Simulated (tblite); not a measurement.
C₆H₅F₃.
Atom-mapped SMILES: `[CH2:1]=[CH:2][C:3]#[C:4][CH2:5][C:6]([F:7])([F:8])[F:9]` (hydrogens: H10, H11 on C1; H12 on C2; H13, H14 on C5)

Computed with GFN2-xTB (tblite), gas phase: Langevin dynamics at 600 K from the optimised GFN2-xTB geometry, time step 0.5 fs, friction 0.01 fs⁻¹, 2000 steps.

Start geometry:
```
atom  x, y, z in Å
C1      3.050    0.233    0.518
C2      2.338   -0.583   -0.250
C3      0.933   -0.525   -0.350
C4     -0.264   -0.511   -0.465
C5     -1.709   -0.458   -0.572
C6     -2.275    0.649    0.304
F7     -1.819    1.862   -0.036
F8     -3.616    0.707    0.211
F9     -1.992    0.478    1.602
H10     2.582    0.996    1.117
H11     4.123    0.159    0.570
H12     2.810   -1.350   -0.851
H13    -2.153   -1.403   -0.247
H14    -2.009   -0.255   -1.604
```

The statistics below take the 31 frames saved every 25 fs from 250 to 1000 fs; their kinetic temperature (all 3N coordinates) averages 563 K.

**Question.** Give the mean, spread and extremes of the bond lengths.

**Answer.** 
| bond | start (Å) | mean (Å) | standard deviation (Å) | shortest (Å) | longest (Å) |
| --- | --- | --- | --- | --- | --- |
| C1=C2 | 1.328 | 1.328 | 0.025 | 1.284 | 1.375 |
| C2–C3 | 1.410 | 1.419 | 0.038 | 1.342 | 1.508 |
| C3≡C4 | 1.203 | 1.209 | 0.026 | 1.158 | 1.250 |
| C4–C5 | 1.449 | 1.454 | 0.045 | 1.346 | 1.530 |
| C5–C6 | 1.521 | 1.548 | 0.045 | 1.482 | 1.690 |
| C6–F7 | 1.339 | 1.346 | 0.040 | 1.275 | 1.443 |
| C6–F8 | 1.345 | 1.344 | 0.029 | 1.290 | 1.405 |
| C6–F9 | 1.339 | 1.351 | 0.050 | 1.279 | 1.495 |
| C1–H10 | 1.077 | 1.085 | 0.037 | 1.001 | 1.175 |
| C1–H11 | 1.076 | 1.083 | 0.036 | 1.023 | 1.154 |
| C2–H12 | 1.083 | 1.093 | 0.047 | 1.008 | 1.154 |
| C5–H13 | 1.094 | 1.099 | 0.026 | 1.035 | 1.164 |
| C5–H14 | 1.094 | 1.109 | 0.049 | 1.019 | 1.250 |

**Question.** How far does each atom move about its mean position (frames aligned on the start, all atoms weighted alike), and what rms force does it feel?

**Answer.** 
```
atom  rms displacement (Å)  rms force (eV/Å)
  C1                  0.34              2.58
  C2                  0.38              2.52
  C3                  0.31              3.32
  C4                  0.21              3.30
  C5                  0.21              2.96
  C6                  0.15              2.28
  F7                  0.42              1.39
  F8                  0.39              1.38
  F9                  0.51              1.44
 H10                  1.08              1.40
 H11                  0.37              1.33
 H12                  1.09              1.66
 H13                  0.39              0.99
 H14                  0.42              1.44
```

The displacements run from 0.15 to 1.09 Å, the largest at H12.

**Question.** Follow the torsion C4–C5–C6–F7 through every second one of these frames.

**Answer.** 
```json
{"t (fs)": "250", "C4–C5–C6–F7 (°)": "31"}
{"t (fs)": "300", "C4–C5–C6–F7 (°)": "22"}
{"t (fs)": "350", "C4–C5–C6–F7 (°)": "32"}
{"t (fs)": "400", "C4–C5–C6–F7 (°)": "21"}
{"t (fs)": "450", "C4–C5–C6–F7 (°)": "40"}
{"t (fs)": "500", "C4–C5–C6–F7 (°)": "31"}
{"t (fs)": "550", "C4–C5–C6–F7 (°)": "35"}
{"t (fs)": "600", "C4–C5–C6–F7 (°)": "30"}
{"t (fs)": "650", "C4–C5–C6–F7 (°)": "31"}
{"t (fs)": "700", "C4–C5–C6–F7 (°)": "25"}
{"t (fs)": "750", "C4–C5–C6–F7 (°)": "26"}
{"t (fs)": "800", "C4–C5–C6–F7 (°)": "45"}
{"t (fs)": "850", "C4–C5–C6–F7 (°)": "37"}
{"t (fs)": "900", "C4–C5–C6–F7 (°)": "65"}
{"t (fs)": "950", "C4–C5–C6–F7 (°)": "77"}
{"t (fs)": "1000", "C4–C5–C6–F7 (°)": "90"}
```

Largest departure from the start value over all these frames: C4–C5–C6–F7 40° (start 61°).

The run is classical and short, so these are rough statistics of one trajectory.

What follows is the cost of the whole dynamics run. On an Arm Neoverse V2 with one thread, no GPU, shared host, this took 8.7 s and 0.19 GiB of memory at its peak.
